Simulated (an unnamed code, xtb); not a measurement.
One start, two levels: [boric acid]+ (intended: bonds 3 B–O, 3 H–O), every atom displaced at random, sigma 0.40 A.

```xyz
7

O      1.5653    -0.8203     0.1520
B      0.5011    -0.3872     0.2780
O     -0.6942     0.1696     0.8231
O      0.3927     0.5230    -1.1112
H      0.6910    -1.3808     1.6736
H     -2.0697     0.0931     0.2749
H     -0.3862     1.8024    -2.0906
```
Charge +1, spin multiplicity 2.

With GFN2-xTB (xtb 6.7.1) the first stationary point (minimum) lies 252.5 kcal/mol below the start; the intended bonds are there; point group C1.

Question: What does B3LYP (VWN5)-D3(BJ)/def2-TZVP, unrestricted (unnamed code) give from the same start?

Answer: The same connectivity: the first stationary point (minimum) lies 284.4 kcal/mol below the start; the intended bonds are there; point group C1.
Bond lengths (Å): O1–B2 1.300, O1–H5 0.968, B2–O3 1.394, B2–O4 1.411, O3–H6 0.978, O4–H7 0.981; angles (°): B2–O1–H5 122.8, O1–B2–O3 132.8, O1–B2–O4 125.6, O3–B2–O4 101.4, B2–O3–H6 121.9, B2–O4–H7 119.9. GFN2-xTB: This xTB method has no spin polarisation; the multiplicity only sets the occupations.
B3LYP (VWN5)-D3(BJ): <S²> = 0.76. Bonds are judged by distance (1.2 times the sum of covalent radii, 1.32 for bridging hydrogen, 1.5 where pieces are held stiffly; atoms across a flat four-ring of two O, N, S or halogen bridges, and doubly bridged s-block atoms, are not joined).
